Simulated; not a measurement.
Born–Oppenheimer molecular dynamics of C$_{2}$H$_{5}$BrGe (9 atoms, charge 0, multiplicity 1). It starts at the highest image of a converged band. Of that band: Neighbouring images differ by up to 1.8 eV, so the band resolves the path poorly. A vibrational analysis at the climbing image gives one clearly imaginary mode, 375i cm⁻¹: a first-order saddle point.

Level of theory: RKS PBE-D4/def2-SVP.

```
ensemble                      : NVE (velocity Verlet)
time step                     : 0.5 fs
steps asked                   : 200
starting velocities drawn for : 100 K
seed                          : 8366
```

First frame:

```xyz
9
Properties=species:S:1:pos:R:3
Ge -1.010 0.654 -0.050
C 1.129 -1.546 0.377
C 0.794 -0.216 0.127
Br 2.062 1.232 0.756
H -1.963 -0.406 -0.669
H -1.457 1.032 1.379
H -0.901 1.901 -0.957
H 0.296 -2.172 -0.043
H 1.137 -0.525 -0.938
```

Q: How far do the bonds stretch over the last three quarters of this one trajectory? (Pairs bonded in most of those frames.)

A: 
```json
{"bond": "Ge1–C3", "mean (Å)": "2.296", "spread (Å)": "0.202", "shortest": "2.04", "longest": "2.88"}
{"bond": "Ge1–H5", "mean (Å)": "1.560", "spread (Å)": "0.012", "shortest": "1.55", "longest": "1.59"}
{"bond": "Ge1–H6", "mean (Å)": "1.544", "spread (Å)": "0.023", "shortest": "1.50", "longest": "1.58"}
{"bond": "Ge1–H7", "mean (Å)": "1.550", "spread (Å)": "0.012", "shortest": "1.53", "longest": "1.57"}
{"bond": "C2–C3", "mean (Å)": "1.374", "spread (Å)": "0.024", "shortest": "1.33", "longest": "1.42"}
{"bond": "C2–H8", "mean (Å)": "1.116", "spread (Å)": "0.012", "shortest": "1.09", "longest": "1.14"}
{"bond": "C3–Br4", "mean (Å)": "2.022", "spread (Å)": "0.039", "shortest": "1.92", "longest": "2.07"}
{"bond": "C3–H9", "mean (Å)": "1.114", "spread (Å)": "0.004", "shortest": "1.11", "longest": "1.12"}
```

Mean temperature of the second half: 1427 K. The conserved energy stayed within 0.077 meV per atom of its start (net change -0.055 meV per atom), so the integration is sound. The kinetic energy rose, since the run started high on the potential surface and went downhill. A run of 0.1 ps of so small a system gives no equilibrium averages. The orbitals stay closed-shell, which can raise the energy where a bond breaks towards radicals; this wasn't checked here.

The run took 2.7 min on 2 threads of AMD EPYC 9R45 (Zen 5) (shared host), peak memory 0.18 GiB.
